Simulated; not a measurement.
Results of a calculation; reference values are marked as such.
The mendelevium ion Md3+, 98 electrons, occupied as [Rn] 5f12 (the NIST ground configuration). Code: a radial shooting solver on a logarithmic mesh with Libxc functionals. Model: scalar-relativistic Kohn-Sham, r2SCAN, spin-unpolarised, spherical densities, finite nucleus; meta-GGA in the generalised Kohn-Sham scheme; Fermi nuclear charge, rms radius 5.89 fm (estimated from 0.836 A^(1/3) + 0.57 fm).

Radial electron density D(r) = 4 pi r^2 rho(r):

```
   r/bohr * D(r) (the largest magnitude, 203, reaches the edge; | marks zero)
 0.001188 |           *
 0.001597 |                *
  0.00213 |                     *
 0.002864 |                           *
  0.00382 |                                 *
 0.005136 |                                      *
  0.00685 |                                        *
 0.009136 |                                       *
  0.01228 |                                   *
  0.01638 |                                   *
  0.02203 |                                         *
  0.02938 |                                                   *
   0.0395 |                                                      *
  0.05268 |                                               *
  0.07083 |                                            *
  0.09447 |                                                    *
    0.126 |                                                 *
   0.1694 |                                   *
   0.2259 |                                      *
   0.3038 |                                  *
   0.4051 |                 *
   0.5447 |              *
   0.7265 |           *
   0.9768 |      *
    1.303 |   *
    1.738 | *
    2.336 *
    3.116 *
    4.189 *
```

D(r) has 5 maxima, at r = 0.00702, 0.0368, 0.105, 0.251, 0.567 bohr, and minima at 0.0148, 0.0649, 0.181, 0.511 bohr, inside which lie 1.81, 10.67, 30.16, 63.40 electrons.

The run behind this took 0.18 s of wall time on one thread (processor not recorded).
